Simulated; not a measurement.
A made-up structure of C2H5OSi (charge +1), singlet:

```
9
angstrom
C 0.1765 1.2957 -1.2072
C 0.2739 0.0816 -0.5107
Si 0.7069 -1.5301 -0.0484
O -0.3332 -1.6044 1.5217
H -0.3441 1.2739 -2.1705
H -0.5631 1.7727 -0.5037
H 1.0492 1.9562 -1.1843
H 1.2093 -2.7485 0.4802
H -0.2741 -2.3893 2.0842
```

It is relaxed with PBE-D4/def2-SVP and then PBE0-D4/def2-TZVP. Atoms count as bonded within 1.22 times the sum of their covalent radii (H–H: 0.88 Å). The end point is not checked to be a true minimum.

(1) Does its bonding change? (Judge from chemistry; the calculation decides.)

Answers

(1) The calculation gives: Yes. Formed: C2–H6; broken: C1–H6.

Where it ends: The first stage lowers the energy by 5.15 eV in 26 steps. It ends as C₂H₅OSi ([CH2][CH][SiH][OH]), total charge +1:
```xyz
9
angstrom
C 0.4204 1.0215 -1.3601
C 0.0996 0.6488 -0.1106
Si 0.1929 -1.0970 0.2285
O -0.1674 -1.6208 1.6710
H 0.7204 0.3113 -2.1272
H -0.1982 1.3690 0.6450
H 0.3946 2.0638 -1.6650
H 0.5989 -2.0586 -0.8098
H -0.1600 -2.5302 1.9895
```

Labels in which every atom is bracketed show which atoms are joined, not bond orders.

For scale, one of the runs: PBE0-D4/def2-TZVP relaxation, 160 basis functions, launched by `dft run in.yaml --threads 2 --pin off --events-out ev --progress --plain --max-ram 4352MiB`. Hardware: 2 CPU threads of a Oxide Virtual Turin-like, shared host. Wall time about 36 s.
